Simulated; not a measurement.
Species: H40O24Zr4 (charge +8), charge 8, multiplicity 1, gas phase. Level: B3LYP-D3(BJ)/def2-SVP // PBE-D3(BJ)/def2-SVP. B3LYP has the VWN-RPA correlation part, as in Gaussian. The multiplicity was assumed; other spin states weren't computed. def2 core potentials replace the inner electrons of Zr. 1 Ha = 27.2114 eV.

Relaxed geometry of the parent:
```xyz
68

Zr     1.8968     1.8842    -0.1090
Zr     1.8720    -1.8544    -0.1049
Zr    -1.8358     1.8905     0.1026
Zr    -1.8633    -1.8506     0.1072
O      0.0983     2.3311     1.0771
H      0.2334     2.6708     1.9866
O     -0.0363     1.7371    -1.1395
H     -0.0911     1.3152    -2.0207
O      0.0617    -2.2938     1.0824
H      0.1334    -2.5162     2.0358
O     -0.0616    -1.7745    -1.1348
H     -0.0600    -1.6673    -2.1086
O      1.7994     0.0145     1.0380
H      1.4288     0.0138     1.9436
O      2.2653     0.0169    -1.2130
H      2.5529     0.0969    -2.1467
O     -1.7063     0.0185     1.2365
H     -1.5434     0.0758     2.2008
O     -2.3514     0.0189    -0.9510
H     -2.6277     0.0378    -1.8929
O      2.7046     2.5640     1.9962
H      2.9393     3.4924     2.2443
H      3.1918     2.0207     2.6602
O      2.0195     4.1777    -0.1398
H      1.5953     4.8592     0.4339
H      2.5764     4.7102    -0.7608
O      4.1889     1.9892    -0.2168
H      4.7591     2.5761     0.3398
H      4.8341     1.5275    -0.8034
O      2.4582     2.5641    -2.2928
H      1.8798     3.0171    -2.9515
H      3.3719     2.7766    -2.6069
O      2.6640    -2.4632     2.0237
H      2.8060    -3.4047     2.2896
H      3.1247    -1.9462     2.7261
O      4.1362    -2.1737    -0.2344
H      4.7589    -2.3315     0.5169
H      4.6865    -2.3210    -1.0419
O      2.0624    -4.1599    -0.0977
H      1.3902    -4.8579     0.0799
H      2.9011    -4.6672    -0.2416
O      2.3398    -2.5774    -2.3008
H      2.2656    -3.5365    -2.5267
H      2.7918    -2.1932    -3.0897
O     -2.4285     2.4892     2.3059
H     -1.9974     2.9837     3.0435
H     -3.3731     2.4353     2.5907
O     -4.1368     2.0979     0.2166
H     -4.6318     2.9470     0.3405
H     -4.8464     1.4216     0.1177
O     -2.1364     4.1608     0.1193
H     -2.2345     4.7578     0.9007
H     -2.3343     4.7405    -0.6565
O     -2.5625     2.5642    -2.0298
H     -2.0847     2.9798    -2.7861
H     -3.5172     2.6984    -2.2490
O     -2.4904    -2.4489     2.3039
H     -2.5927    -3.3608     2.6716
H     -2.9493    -1.8896     2.9748
O     -2.0410    -4.1521     0.1425
H     -1.7698    -4.8360     0.8005
H     -2.6247    -4.6518    -0.4803
O     -4.1639    -2.0098     0.2146
H     -4.6295    -2.5476     0.9018
H     -4.8832    -1.7768    -0.4197
O     -2.5896    -2.5972    -2.0122
H     -2.0723    -3.1042    -2.6822
H     -3.5210    -2.7088    -2.3241
```

```
state (all at the geometry of the parent)  total energy (Ha)
-----------------------------------------  -----------------
parent, N electrons                              -2013.54572
N − 1 electrons                                  -2012.37021
N + 1 electrons                                  -2014.38685
```

Q: Work out the vertical ionisation energy, the vertical electron affinity, and from them the chemical potential μ = −(IE + EA)/2, the hardness η = IE − EA and the electrophilicity μ²/(2η).

A: IE = E(N − 1) − E(N) = 1.17551 Ha = 31.99 eV. EA = E(N) − E(N + 1) = 0.84113 Ha = 22.89 eV. Both are measured against an electron at rest far away. Fundamental gap IE − EA = 9.10 eV. μ = −(31.99 + 22.89)/2 = -27.44 eV. η = 9.10 eV. μ²/(2η) = 41.37 eV.
